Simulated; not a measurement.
Values are calculated unless marked as measured or tabulated.
All-electron atom: Sm+ in [Xe] 4f6 6s1.

Level of theory: Dirac Kohn-Sham, XLYP, spin-unpolarised, spherical densities, point nucleus; open shells are shared between the two j in proportion to 2j + 1 (a radial shooting solver on a logarithmic mesh with Libxc functionals).

Energy parts (eV):
| part | energy |
|---|---|
| total | -283973.17 |
| kinetic | 307965.55 |
| electron-nucleus | -695442.16 |
| Hartree | 109973.62 |
| exchange-correlation | -6470.17 |

Orbitals (lengths in bohr, moments of r in powers of bohr; <r^-3> diverges for s and p1/2; r(90%) holds 90 % of the orbital's charge):
orbital     occ.  eigenvalue (eV)      <r^4>  r(90%)  <r^-3>  small-component weight
1s1/2          2        -46649.22  1.317e-06  0.0411       -                5.31e-02
2s1/2          2        -7624.245  0.0002112   0.150       -                1.17e-02
2p1/2          2        -7226.881  0.0001314   0.133       -                1.17e-02
2p3/2          4        -6623.702  0.0001695   0.142    8891                1.09e-02
3s1/2          2        -1674.829   0.008328   0.374       -                3.66e-03
3p1/2          2        -1503.909   0.007627   0.367       -                3.60e-03
3p3/2          4        -1381.791   0.009233   0.385    1856                3.38e-03
3d3/2          4        -1085.459   0.006796   0.357   309.6                3.26e-03
3d5/2          6        -1058.935   0.007211   0.362   277.4                3.19e-03
4s1/2          2        -337.3984     0.2089   0.832       -                1.15e-03
4p1/2          2        -271.8970     0.2405   0.864       -                1.08e-03
4p3/2          4        -245.0632     0.2909   0.906   408.7                1.00e-03
4d3/2          4        -137.3307     0.4310    1.00   57.29                8.39e-04
4d5/2          6        -132.5391     0.4586    1.02   50.67                8.18e-04
5s1/2          2         -49.1804      7.472    2.03       -                2.41e-04
5p1/2          2         -31.6584      13.06    2.34       -                1.88e-04
5p3/2          4         -28.1147      16.66    2.49   53.10                1.68e-04
4f5/2    2.57143          -8.6993      6.710    1.76   6.287                4.38e-04
6s1/2          1          -8.4751      438.9    5.67       -                3.26e-05
4f7/2    3.42857          -8.1575      7.585    1.81   6.046                4.28e-04
5d3/2          0          -7.2921      173.5    4.48   2.772                6.05e-05
5d5/2          0          -7.0681      190.8    4.59   2.383                5.75e-05
6p1/2          0          -5.5625       1061    7.09       -                2.12e-05
6p3/2          0          -5.2380       1270    7.41   4.973                1.96e-05

The highest occupied level is 4f7/2 at -8.157 eV. The density falls to 0.001 e/bohr^3 at r = 4.53 bohr. For comparison, the ionisation energy in NIST's Atomic Spectra Database is 11.08 eV (semi-empirical). In exact Kohn-Sham theory the highest level is minus the ionisation energy, but local and semilocal functionals leave it too shallow, through self-interaction and a potential that decays too fast; potentials with the right tail come closer.

Beside tabulated values, note that spin-unpolarised runs miss the spin-polarisation part of the exchange energy of open shells.

Timing: the calculation behind this took 0.28 s on one thread (processor not recorded).
